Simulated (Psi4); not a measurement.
How PBE and SAPT0 compare on the interaction energy at the lowest point of the other level's approach curve of weakly bound pairs.

Values in kJ/mol, from Psi4. Where two bases are given, the first is that of PBE. SAPT0 is a level with its own limits. The orientations were chosen at GFN2-xTB, which favours that level's own wells.

| system | basis | PBE | SAPT0 | PBE − SAPT0 |
|---|---|---|---|---|
| ClB(Cl)Cl.FF singlet | def2-TZVP / jun-cc-pVDZ | -0.6 | -0.4 | -0.2 |
| CC(C)=O.[SeH2] singlet | def2-TZVP / jun-cc-pVDZ | -6.1 | -10.2 | 4.2 |
| ClB(Cl)Cl.N#N singlet | def2-TZVP / jun-cc-pVDZ | -1.2 | -3.2 | 2.0 |
| C.C1CC1 singlet | def2-TZVP / jun-cc-pVDZ | -1.3 | -2.5 | 1.1 |
| C#C.O=C=O singlet | def2-TZVP / jun-cc-pVDZ | -4.4 | -8.1 | 3.7 |
| CC.F singlet | def2-TZVP / jun-cc-pVDZ | -4.5 | -3.0 | -1.5 |
| CCl.F[Si](F)(F)F singlet | def2-TZVP / jun-cc-pVDZ | -4.1 | -6.3 | 2.2 |
| CC.O=C=S singlet | def2-TZVP / jun-cc-pVDZ | -0.9 | -3.0 | 2.1 |
| O=S=O.[SiH3][SiH3] singlet | def2-TZVP / jun-cc-pVDZ | -1.3 | -4.5 | 3.3 |
| BrBr.O[SiH3] singlet | def2-TZVP / jun-cc-pVDZ | 0.1 | -0.9 | 1.0 |

The mean difference from SAPT0 is 1.8 kJ/mol (median 2.0) and the mean absolute one 2.1 kJ/mol (median 2.0); PBE lies above in 8 and below in 2 of 10 cases. It is closest for ClB(Cl)Cl.FF singlet (-0.2), BrBr.O[SiH3] singlet (1.0), C.C1CC1 singlet (1.1) and furthest off for CC(C)=O.[SeH2] singlet (4.2), C#C.O=C=O singlet (3.7), O=S=O.[SiH3][SiH3] singlet (3.3).
